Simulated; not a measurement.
Reactions of `C#[C][In]([F])[Cl]`.

Isolated molecules relaxed with PBE0-D4/def2-TZVP; ΔE leaves out vibrations. CCSD(T)/CBS is the MP2 limit (def2-TZVPP, def2-QZVPP) plus CCSD(T) − MP2 in def2-TZVPP, frozen cores. This one scheme is used for every species. DFT in def2-TZVPP. def2 core potentials past Kr. For In outer-core shells are correlated without core-valence functions, which leaves a few kJ/mol of doubt a bond. Each species was taken in one conformer, which may not be the lowest.

```tsv
reaction	B2PLYP (kcal/mol)	r2SCAN-D4 (kcal/mol)
`C#[C][In]([F])[Cl]` + `C=CCN` → `C#CC(N)C=C` + `[F][InH][Cl]`	7.6	5.5
`C#[C][In]([F])[Cl]` + `C#CC=C` → `C=[CH][In]([F])[Cl]` + `C#CC#C`	2.4	0.7
`C#[C][In]([F])[Cl]` + H₂ → `[F][InH][Cl]` + acetylene	-1.7	-1.8
`C#[C][In]([F])[Cl]` + H–F → `[F][In]([F])[Cl]` + acetylene	-4.6	-5.5
```

Give the CCSD(T)/CBS values in the same order. (Estimate.)

The program gave: 8.2, 4.1, -0.2, -2.6 kcal/mol.

Largest T1 diagnostic: 0.016, for `[F][In]([F])[Cl]`.

Wall times of runs on species here (2 to 13 atoms): PBE0-D4/def2-TZVPP single point (11 runs), 0.05 to 3.2 s each; PBE0-D4/def2-TZVP vibrational analysis (10 runs), 0.15 s to 2 min each. They ran on 2 to 4 threads of Arm Neoverse V1 or Arm Neoverse V2 (where recorded). Some hosts were shared, and the program was a development build.
